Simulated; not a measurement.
```yaml
crystal:
  periodic: [false, false, false]
  atoms:
    - {symbol: Ga, position_ang: [-1.182455, -2.549005, -0.647231]}
    - {symbol: Ga, position_ang: [0.497235, 2.435284, 0.229809]}
    - {symbol: Ga, position_ang: [-1.473378, 0.077686, 0.403533]}
    - {symbol: Ga, position_ang: [2.491908, 0.299121, -0.447347]}
    - {symbol: As, position_ang: [-1.747497, 2.406326, 0.837974]}
    - {symbol: As, position_ang: [0.813711, -0.944395, 0.962656]}
    - {symbol: As, position_ang: [1.099801, -3.027374, -0.314299]}
    - {symbol: As, position_ang: [-3.178443, -1.398526, -0.497312]}
    - {symbol: As, position_ang: [2.679110, 2.700882, -0.527783]}
basis:
  gaussian: {orbitals: def2-TZVPD, initial_orbitals: start.molden}
total_charge: -1
magnetization: {spin_polarized: true, initial_magnetization: 2}
hamiltonian: {xc: pbe0, dispersion: d4}
scf: {omitted_lower_state_checks: [starts]}
output: {orbitals: {seedname: orbitals}}
```

The file start.molden holds the orbitals of an earlier run on this structure, at another level or in another basis.

```sh
$ dft run in.yaml --threads 4 --pin off --events-out ev --progress --plain --max-ram 6963MiB
```

Q: Does this run fit into the memory that it is given?

A: No. It has 486 basis functions, and the program plans for 12 GiB where 7 GiB are given.

Run time: the PBE0-D4/def2-TZVPD single point behind this (9 atoms in its input) lasted 24 s of wall time on 4 threads of Intel Xeon at 2.5 GHz. The host was shared, so the time is rough. The program was a development build.
